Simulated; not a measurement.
The multiplicity was assumed; other spin states weren't computed.

B3LYP has the VWN-RPA correlation part, as in Gaussian. 

Cartesian coordinates (Å):
```xyz
51

Co     0.0000     0.0000    -0.0001
C      0.9630     0.7512     1.7249
C      2.1807     1.6196     1.8014
H      2.5388     1.7328     2.8490
H      1.9828     2.6376     1.4110
H      3.0233     1.1978     1.2176
C     -0.3954     1.1830     1.7124
C     -0.8899     2.5956     1.7661
H     -1.1307     2.9083     2.8068
H     -1.8134     2.7303     1.1681
H     -0.1359     3.3079     1.3760
C     -1.2369    -0.0088     1.6587
C     -2.7348    -0.0071     1.6942
H     -3.1578    -0.9268     1.2437
H     -3.1590     0.8604     1.1508
H     -3.1110     0.0488     2.7396
C     -0.3936    -1.1749     1.7373
C     -0.8485    -2.6000     1.7995
H     -1.8153    -2.7441     1.2764
H     -0.9910    -2.9474     2.8476
H     -0.1148    -3.2841     1.3279
C      0.9665    -0.7100     1.6908
C      2.1926    -1.5682     1.7627
H      2.0197    -2.5700     1.3222
H      2.5128    -1.7237     2.8167
H      3.0483    -1.1091     1.2292
C      0.4057     1.1711    -1.7372
C      0.8776     2.5908    -1.7985
H      1.8369     2.7267    -1.2596
H      0.1437     3.2852    -1.3427
H      1.0419     2.9313    -2.8457
C     -0.9591     0.7211    -1.6913
C     -2.1764     1.5917    -1.7630
H     -3.0345     1.1447    -1.2229
H     -2.4999     1.7445    -2.8163
H     -1.9910     2.5940    -1.3289
C     -0.9707    -0.7403    -1.7242
C     -2.1977    -1.5958    -1.8004
H     -2.5544    -1.7088    -2.8485
H     -3.0370    -1.1627    -1.2202
H     -2.0118    -2.6145    -1.4059
C      0.3829    -1.1869    -1.7134
C      0.8618    -2.6048    -1.7679
H      1.0964    -2.9207    -2.8091
H      0.1012    -3.3088    -1.3756
H      1.7854    -2.7493    -1.1723
C      1.2366    -0.0042    -1.6584
C      2.7344    -0.0213    -1.6942
H      3.1498    -0.8947    -1.1536
H      3.1669     0.8927    -1.2410
H      3.1097    -0.0777    -2.7399
```
Charge 0, spin multiplicity 2.

Problem. Predict the highest occupied spin orbital, dipole moment and total energy from B3LYP-D3(BJ)/def2-SVPD // PBE-D3(BJ)/def2-SVP.

Solution. 
| Quantity | Result |
|---|---|
| highest occupied spin orbital | -3.43 eV |
| dipole moment | 0.00 D |
| total energy | -58844.43 eV |
